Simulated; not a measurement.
Reaction (substitution at a C–C bond): `C=CCCC` + `OC(F)(F)F` → `CCOC(F)(F)F` + `C=CC`

Isolated molecules relaxed with PBE0-D4/def2-TZVP; ΔE leaves out vibrations. CCSD(T)/CBS adds triple-zeta CCSD(T) − MP2 to the extrapolated MP2 energy (def2 sets, frozen cores). Each species was taken in one conformer, which may not be the lowest.

```csv
species,CCSD(T)/CBS(def2) energy (Eh)
`C=CCCC`,-196.26795
`OC(F)(F)F`,-413.21409
`CCOC(F)(F)F`,-491.72476
`C=CC`,-117.74610
```

**Question.** Work out ΔE.

**Answer.** ΔE = (-491.72476) + (-117.74610) − (-196.26795) − (-413.21409) = 0.01118 Eh = +29.4 kJ/mol.

Largest T1 diagnostic among the species: 0.011.

Leaving LDA and LC-ωPBE aside and taking each functional with its dispersion term where it has one, the values, not all of them listed here, spread over 11.1 kJ/mol, from BLYP-D4 to PBE-QIDH. From BLYP to BHLYP (50 % exact exchange), in def2-TZVPP and without D4, ΔE moves by +3.6 kJ/mol.

Wall-clock times of runs on species here: PBE0-D4/def2-TZVP vibrational analysis (3 runs), 38 s to 1.7 min each. They ran on 2 threads (processor not recorded), plus one NVIDIA H100 GPU for one of the runs. Some shared GPUs; development build.
